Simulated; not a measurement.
Problem. Calculated with a radial shooting solver on a logarithmic mesh with Libxc functionals: non-relativistic Kohn-Sham, LDA (Slater exchange, VWN5 correlation), spin-polarised, spherical densities, point nucleus; open shells are filled with parallel spins first (spin-orbit coupling, left out, can overturn this in heavy ions). Response by self-consistent Sternheimer equations with the Hartree and adiabatic LDA kernel. For heavy and open-shell atoms this level of theory can miss by tens of per cent. Estimate the static dipole polarisabilities of Ga+ ([Ar] 3d10 4s2) and Sc+ ([Ar] 3d1 4s1) and the C6 coefficients of the three pairs.

Solution. alpha = 17.69 and 53.83 bohr^3; C6 = 89.36 (Ga+-Ga+), 166.2 (Ga+-Sc+), 352.6 (Sc+-Sc+) hartree bohr^6.

Timing: of two timed runs behind this, the shorter took 0.67 s of wall time and the longer 0.76 s, on one thread (processor not recorded).
